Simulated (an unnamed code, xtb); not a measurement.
# Relative energy of two structures of C2H4Si2

Structure a: a singlet given by its coordinates. Structure b: a singlet given by its coordinates. Both are isolated molecules in the gas phase, relaxed with r2SCAN-D4/def2-SVP.

a (Å):

```xyz
8

C    -0.4349   -0.3023   -0.2405
C    -1.5068    0.4639   -0.5499
Si    0.0613   -1.7106    0.8689
Si   -0.0610    0.9718   -1.5462
H     1.1802   -1.2530    1.7455
H    -1.0660   -2.1936    1.7252
H     0.5471   -2.8374    0.0181
H    -2.5464    0.4990   -0.2009
```

Close contacts (Å): C1–C2 1.35, C1–Si3 1.86, C1–Si4 1.86, C2–Si4 1.83, C2–H8 1.10, Si3–H5 1.49, Si3–H6 1.50, Si3–H7 1.49.

b (Å):

```xyz
8

C    -1.2509    0.3826   -1.2436
C    -0.0926   -0.4103   -0.7562
Si   -1.9021    1.9298   -0.4892
Si    0.3579    1.4479   -0.5684
H    -1.5950    0.1659   -2.2702
H     1.2143    1.9404   -1.7029
H     0.4140   -1.0547   -1.4892
H    -0.2009   -0.8957    0.2214
```

Close contacts (Å): C1–C2 1.49, C1–Si3 1.84, C1–Si4 2.04, C2–Si4 1.92, Si3–Si4 2.31, C1–H5 1.10, C2–H7 1.10, C2–H8 1.10, Si4–H6 1.50.

Q: Estimate which is lower in electronic energy at CCSD(T)/def2-TZVP, and by roughly how much.

A: The CCSD(T)/def2-TZVP calculation puts structure a lower, by 0.126 eV.

Level by level:

```tsv
level	geometry	E(b) − E(a) (eV)	departure from the last row (eV)	job, with rough time for the two
r2SCAN-D4/def2-SVP	r2SCAN-D4/def2-SVP	−0.068	−0.194	optimisation, 84 s
HF/def2-TZVP	r2SCAN-D4/def2-SVP	+0.903	+0.776	part of the CCSD(T) run
MP2/def2-TZVP	r2SCAN-D4/def2-SVP	+0.058	−0.069	part of the CCSD(T) run
CCSD(T)/def2-TZVP	r2SCAN-D4/def2-SVP	+0.126		single point, 64 s
```

r2SCAN-D4/def2-SVP puts the two in the other order. The largest departure from CCSD(T)/def2-TZVP is that of HF/def2-TZVP, 0.776 eV. Levels run at GFN2-xTB geometries aren't shown.

With harmonic frequencies from r2SCAN-D4/def2-SVP (ideal gas, rigid rotor, one conformer each, 298.15 K, 1 atm): on the last row, ΔE + ΔZPE = +0.283, ΔH = +0.258, ΔG = +0.333 eV.

The correlated steps freeze 12 core orbitals. Mirror images aren't counted in ΔG. Programs: unnamed code; the last row on 2 threads of Intel(R) Xeon(R) Processor @ 2.50GHz (Skylake/Cascade Lake) on a shared host.
